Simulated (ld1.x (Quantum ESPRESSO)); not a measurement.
# Zn: ultrasoft pseudisation with LDA (PZ), fully relativistic reference atom.

ld1.x (Quantum ESPRESSO) 7.5 was run on this input:

```
&input
   title='Zn', zed=30., rel=2, dft='PZ', iswitch=3,
   config='[Ar] 3d10 4s0 4p0 4f-2', rel_dist='average',
   nld=7, rlderiv=2.00, eminld=-10.0, emaxld=5.0, deld=0.04
 /
 &inputp
   pseudotype=3, tm=.true., lloc=-1, rcloc=1.75,
   nlcc=.true., rcore=0.70,
   which_augfun='PSQ', rmatch_augfun_nc=.true.,
   file_pseudopw='Zn.UPF', file_wfcaegen='ae.wfc', file_wfcncgen='nc.wfc', file_beta='beta', file_chi='chi', file_wfcusgen='us.wfc'
 /
8
4S  1  0   0.00   0.00  1.35  1.85  0.0
4S  1  0   0.00  -0.45  1.35  1.85  0.0
3P  2  1   6.00   0.00  1.00  1.15  0.0
4P  3  1   0.00   0.00  1.00  1.15  0.0
3D  3  2  10.00   0.00  1.05  1.45  0.0
3D  3  2   0.00  -0.85  1.05  1.45  0.0
4F  4  3  -2.00   0.15  1.20  1.50  0.0
4F  4  3  -2.00   1.30  1.20  1.50  0.0
 &test
   configts(1)='3p6 3d10 4s0 4p0'
 /
```

Command:

```bash
ld1.x < Zn.in > Zn.out
```

The program printed (shortened: banner, matrices, multipoles, cross overlaps and the repeated all-electron block are left out):

```
Program LD1 v.7.5
     --------------------------- All-electron run ----------------------------

     Zn
     dirac relativistic calculation

     atomic number is 30.00
     dft =PZ   lsd =0 sic =0 latt =0  beta=0.20 tr2=1.0E-14
     Exchange-correlation= PZ
                           (   1   1   0   0   0   0   0)
     mesh =1201 r(mesh) =  99.36527 a.u. xmin = -7.00 dx = 0.01250
     1 Ry =  13.60569312 eV, c = 137.03599908

     n l j   nl                  e(Ry)          e(Ha)          e(eV)
     Spin orbit split results
     1 0 0.5 1S 1( 2.00)      -700.1330      -350.0665     -9525.7951
     2 0 0.5 2S 1( 2.00)       -86.4613       -43.2307     -1176.3662
     2 1 0.5 2P 1( 2.00)       -76.4185       -38.2092     -1039.7264
     2 1 1.5 2P 1( 4.00)       -74.6673       -37.3337     -1015.9007
     3 0 0.5 3S 1( 2.00)       -10.9926        -5.4963      -149.5614
     3 1 0.5 3P 1( 2.00)        -7.8128        -3.9064      -106.2982
     3 1 1.5 3P 1( 4.00)        -7.5872        -3.7936      -103.2294
     3 2 1.5 3D 1( 4.00)        -2.3107        -1.1554       -31.4388
     3 2 2.5 3D 1( 6.00)        -2.2839        -1.1419       -31.0740
     4 0 0.5 4S 1( 0.00)        -1.7082        -0.8541       -23.2410
     4 1 0.5 4P 1( 0.00)        -1.1637        -0.5818       -15.8323
     4 1 1.5 4P 1( 0.00)        -1.1488        -0.5744       -15.6308
     Averaged results
     1 0     1S 1( 2.00)      -700.1330      -350.0665     -9525.7951
     2 0     2S 1( 2.00)       -86.4613       -43.2307     -1176.3662
     2 1     2P 1( 6.00)       -75.2510       -37.6255     -1023.8426
     3 0     3S 1( 2.00)       -10.9926        -5.4963      -149.5614
     3 1     3P 1( 6.00)        -7.6624        -3.8312      -104.2523
     3 2     3D 1(10.00)        -2.2946        -1.1473       -31.2200
     4 0     4S 1( 0.00)        -1.7082        -0.8541       -23.2410
     4 1     4P 1( 0.00)        -1.1538        -0.5769       -15.6979

     final scf error:  6.8E-15 reached in  27 iterations

     Etot =   -3584.634469 Ry,   -1792.317235 Ha,  -48771.436549 eV

     Ekin =    3649.817803 Ry,    1824.908901 Ha,   49658.300976 eV
     Encl =   -8611.127766 Ry,   -4305.563883 Ha, -117160.361827 eV
     Eh   =    1513.394929 Ry,     756.697465 Ha,   20590.786982 eV
     Exc  =    -136.719435 Ry,     -68.359718 Ha,   -1860.162679 eV

     normalization and overlap integrals

     s(1S/1S) =  1.000000  <r> =   0.0504  <r2> =    0.0034  r(max) =   0.0329
     s(2S/2S) =  1.000000  <r> =   0.2264  <r2> =    0.0605  r(max) =   0.1894
     s(2P/2P) =  1.000000  <r> =   0.1961  <r2> =    0.0473  r(max) =   0.1494
     s(2P/2P) =  1.000000  <r> =   0.1995  <r2> =    0.0488  r(max) =   0.1532
     s(3S/3S) =  1.000000  <r> =   0.6829  <r2> =    0.5394  r(max) =   0.5908
     s(3P/3P) =  1.000000  <r> =   0.7073  <r2> =    0.5917  r(max) =   0.5835
     s(3P/3P) =  1.000000  <r> =   0.7183  <r2> =    0.6102  r(max) =   0.5983
     s(3D/3D) =  1.000000  <r> =   0.8761  <r2> =    1.0097  r(max) =   0.5620
     s(3D/3D) =  1.000000  <r> =   0.8828  <r2> =    1.0255  r(max) =   0.5691
     s(4S/4S) =  1.000000  <r> =   2.1900  <r2> =    5.4573  r(max) =   1.8895
     s(4P/4P) =  1.000000  <r> =   2.6348  <r2> =    7.9527  r(max) =   2.2229
     s(4P/4P) =  1.000000  <r> =   2.6645  <r2> =    8.1297  r(max) =   2.2508

     ------------------------ End of All-electron run ------------------------

     --------------------- Generating US pseudopotential ---------------------

      Generating local potential from pseudized AE potential:
      Matching radius rcloc =   1.7500

      Local pseudo, rcloc= 1.731 Estimated cut-off energy=     7.69 Ry

      Computing core charge for nlcc:

       r > 0.70 : true rho core
       r < 0.70 : rho core = a sin(br)/r    a=   6.78  b=   3.41

      Integrated core pseudo-charge :   2.27

     Fully relativistic calculation: |psi|^2

     Wfc 4S LC norm =  0.99993970 SC norm =  0.00005552 missing  0.00000479

     Wfc 3P LC norm =  0.99955080 SC norm =  0.00044919 missing  0.00000002

     Wfc 3P LC norm =  0.99956175 SC norm =  0.00043821 missing  0.00000005

     Wfc 4P LC norm =  0.99995737 SC norm =  0.00004213 missing  0.00000050

     Wfc 4P LC norm =  0.99995804 SC norm =  0.00003372 missing  0.00000824

     Wfc 3D LC norm =  0.99969827 SC norm =  0.00030169 missing  0.00000005

     Wfc 3D LC norm =  0.99970151 SC norm =  0.00029736 missing  0.00000113
      Wfc-us  4S rcutus= 1.866  Estimated cut-off energy=    12.72 Ry
      Wfc-us  4S rcutus= 1.866  Estimated cut-off energy=    14.75 Ry
      Wfc-us  3P rcutus= 1.160  Estimated cut-off energy=    62.45 Ry
      Wfc-us  3P rcutus= 1.160  Estimated cut-off energy=    62.29 Ry
      Wfc-us  4P rcutus= 1.160  Estimated cut-off energy=   117.18 Ry
      Wfc-us  4P rcutus= 1.160  Estimated cut-off energy=   116.47 Ry
      Wfc-us  3D rcutus= 1.453  Estimated cut-off energy=    55.61 Ry
      Wfc-us  3D rcutus= 1.453  Estimated cut-off energy=    55.57 Ry
      Wfc-us  3D rcutus= 1.453  Estimated cut-off energy=    93.25 Ry
      Wfc-us  3D rcutus= 1.453  Estimated cut-off energy=    92.53 Ry
      Wfc-us  4F rcutus= 1.490  Estimated cut-off energy=    63.44 Ry
      Wfc-us  4F rcutus= 1.490  Estimated cut-off energy=    63.44 Ry
      Wfc-us  4F rcutus= 1.490  Estimated cut-off energy=    64.39 Ry
      Wfc-us  4F rcutus= 1.490  Estimated cut-off energy=    64.39 Ry

     Q pseudized with Bessel functions
     Expected ecutrho=     522.8453 due to l1=  1   l2=  3

     ------------------- End of pseudopotential generation -------------------

     Computing logarithmic derivative in   1.99885
     Computing logarithmic derivative in   1.99885
     Computing the partial wave expansion
     R is outside the sphere for l=    0 j= 0.50
     R is outside the sphere for l=    0 j= 0.50
     R is outside the sphere for l=    1 j= 0.50
     R is outside the sphere for l=    1 j= 0.50
     R is outside the sphere for l=    1 j= 1.50
     R is outside the sphere for l=    1 j= 1.50
     R is outside the sphere for l=    2 j= 1.50
     R is outside the sphere for l=    2 j= 1.50
     R is outside the sphere for l=    2 j= 2.50
     R is outside the sphere for l=    2 j= 2.50
     R is outside the sphere for l=    3 j= 2.50
     R is outside the sphere for l=    3 j= 2.50
     R is outside the sphere for l=    3 j= 3.50
     R is outside the sphere for l=    3 j= 3.50

     ---------------------- Testing the pseudopotential ----------------------

     Zn
     dirac relativistic calculation

     atomic number is 30.00   valence charge is 18.00
     dft =PZ   lsd =0 sic =0 latt =0  beta=0.20 tr2=1.0E-14
     mesh =1201 r(mesh) =  99.36527 xmin = -7.00 dx = 0.01250

     n l  j  nl             e AE (Ry)       e PS (Ry)    De AE-PS (Ry)
     2 1 0.5 3P   1( 2.00)       -7.81277       -7.81277       -0.00000
     2 1 1.5 3P   1( 4.00)       -7.58722       -7.58722       -0.00000
     3 2 1.5 3D   1( 4.00)       -2.31071       -2.31071        0.00000
     3 2 2.5 3D   1( 6.00)       -2.28390       -2.28390        0.00000
     1 0 0.5 4S   1( 0.00)       -1.70818       -1.70819        0.00000
     3 1 0.5 4P   1( 0.00)       -1.16365       -1.16364       -0.00001
     3 1 1.5 4P   1( 0.00)       -1.14884       -1.14884        0.00000

     eps = 1.0E-15  iter =  7

     Etot =   -3584.634469 Ry,   -1792.317235 Ha,  -48771.436549 eV
     Etotps =  -351.984356 Ry,    -175.992178 Ha,   -4788.991136 eV

     Ekin =      79.784993 Ry,      39.892496 Ha,    1085.530129 eV
     Encl =    -655.475502 Ry,    -327.737751 Ha,   -8918.198531 eV
     Ehrt =     288.433712 Ry,     144.216856 Ha,    3924.340573 eV
     Ecxc =     -40.653893 Ry,     -20.326946 Ha,    -553.124390 eV
     (Ecc =      -3.130197 Ry,      -1.565099 Ha,     -42.588500 eV)
     Epseu=     -24.073666 Ry,     -12.036833 Ha,    -327.538918 eV

     ---------------------- End of pseudopotential test ----------------------
```

Generation and configuration tests took about 2 s on one core of a shared server CPU.

Transferability test of the new file with ld1.x, input:

```
&input
   title='Zn', zed=30., rel=2, dft='PZ', iswitch=2,
   config='[Ar] 3d10 4s0 4p0 4f-2', rel_dist='average'
 /
 &test
   file_pseudo='Zn.UPF', nconf=8,
   configts(1)='3p6 3d10 4s0 4p0',
   configts(2)='3p6 3d10 4s2 4p0',
   configts(3)='3p6 3d10 4s1 4p0',
   configts(4)='3p6 3d9 4s0 4p0',
   configts(5)='3p6 3d9 4s2 4p1',
   configts(6)='3p6 3d10 4s1.5 4p0',
   configts(7)='3p5 3d10 4s2 4p0',
   configts(8)='3p6 3d8 4s0 4p0'
 /
```

```bash
ld1.x < Zn.test.in > Zn.test.out
```

Pseudopotential blocks of its output, shortened (energy terms left out):

```
     ---------------------- Testing the pseudopotential ----------------------

     n l  j  nl             e AE (Ry)       e PS (Ry)    De AE-PS (Ry)
     2 1 0.5 3P   1( 2.00)       -7.81277       -7.81277       -0.00000
     2 1 1.5 3P   1( 4.00)       -7.58722       -7.58722       -0.00000
     3 2 1.5 3D   1( 4.00)       -2.31071       -2.31071        0.00000
     3 2 2.5 3D   1( 6.00)       -2.28390       -2.28390        0.00000
     1 0 0.5 4S   1( 0.00)       -1.70818       -1.70819        0.00000
     3 1 0.5 4P   1( 0.00)       -1.16365       -1.16364       -0.00001
     3 1 1.5 4P   1( 0.00)       -1.14884       -1.14884        0.00000

     eps = 8.1E-16  iter =  7

     Etot =   -3584.634469 Ry,   -1792.317235 Ha,  -48771.436549 eV
     Etotps =  -351.984356 Ry,    -175.992178 Ha,   -4788.991137 eV

     ---------------------- End of pseudopotential test ----------------------
```

The test run then stopped with an error in chargeps: “negative rho”.
